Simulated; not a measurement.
Consider the formal exchange of groups at the Si–C bond: `O=C[SiH2]BO` + `BC` → `BC[SiH2]BO` + `C=O`.

Gas-phase electronic energies from the program, PBE0-D4/def2-TZVP geometries. CCSD(T)/CBS is the MP2 limit (def2-TZVPP, def2-QZVPP) plus CCSD(T) − MP2 in def2-TZVPP, frozen cores. This one scheme is used for every species. Functionals use def2-TZVPP. One conformer a species, not always the lowest.

```json
{"species": "`O=C[SiH2]BO`", "PBE-D4 energy (Eh)": "-505.61787"}
{"species": "`BC`", "PBE-D4 energy (Eh)": "-65.84988"}
{"species": "`BC[SiH2]BO`", "PBE-D4 energy (Eh)": "-457.05058"}
{"species": "`C=O`", "PBE-D4 energy (Eh)": "-114.42064"}
```

Problem. Work out ΔE.

Solution. ΔE = (-457.05058) + (-114.42064) − (-505.61787) − (-65.84988) = -0.00347 Eh = -9.1 kJ/mol. CCSD(T)/CBS gives -11.6 kJ/mol.

Largest T1 diagnostic among the species: 0.017.

In def2-TZVPP, CCSD(T) changes the Hartree–Fock value by −5.6 kJ/mol (the triples alone add +0.2 kJ/mol) and MP2 changes it by −10.2 kJ/mol. From PBE to PBE0 (25 % exact exchange), in def2-TZVPP and without D4, ΔE moves by −3.2 kJ/mol.

Wall-clock times of runs on species here (4 to 13 atoms): PBE0-D4/def2-TZVPP single point (4 runs), 0.35 to 3.1 s each; CCSD(T)/def2-TZVPP single point (4 runs), 1 s to 3.1 min each. They ran on 2 to 4 threads of Arm Neoverse V1 or Arm Neoverse V2 (where recorded). Some hosts were shared, and the program was a development build.
